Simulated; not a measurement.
Species: BiI, net charge 0, triplet state. 
Structure (B3LYP-D3(BJ)/def2-TZVP minimum search):
```xyz
2

Bi     0.0000     0.0000    -1.0918
I      0.0000     0.0000     1.7097
```
Charge 0, spin multiplicity 3.

Wanted: vertical electron affinity (to the doublet state of charge -1; a negative value means that the extra electron is unbound and the number depends on the basis; each state is the SCF solution reached for its spin), in eV. Frozen core in correlated methods unless marked; unrestricted references for open shells; no spin-orbit coupling. Frozen are the shells of the preceding noble gas and the d and f shells that filled before the atom's block. Past Kr the def2 sets carry scalar-relativistic core potentials. Anions need diffuse functions: plain sets have none, and the def2-D sets add few, on some elements no p functions. CBS marks a two-point X^-3 extrapolation of the correlation energy; Hartree-Fock from the larger set.

```csv
level,program,vertical electron affinity (eV)
PBE/def2-TZVPD,unnamed code,1.30
PBE0/def2-TZVPD,unnamed code,(withheld)
wB97X/def2-TZVPD,unnamed code,1.58
CCSD/def2-SVPD,unnamed code,0.93
CCSD/def2-QZVPPD,unnamed code,1.30
"CCSD(T)/CBS(def2-TZVPPD,def2-QZVPPD)",unnamed code,(withheld)
```

Q: Fill in the missing entries.

A: 
- PBE0/def2-TZVPD, vertical electron affinity (eV): 1.33
- CCSD(T)/CBS(def2-TZVPPD,def2-QZVPPD), vertical electron affinity (eV): 1.42
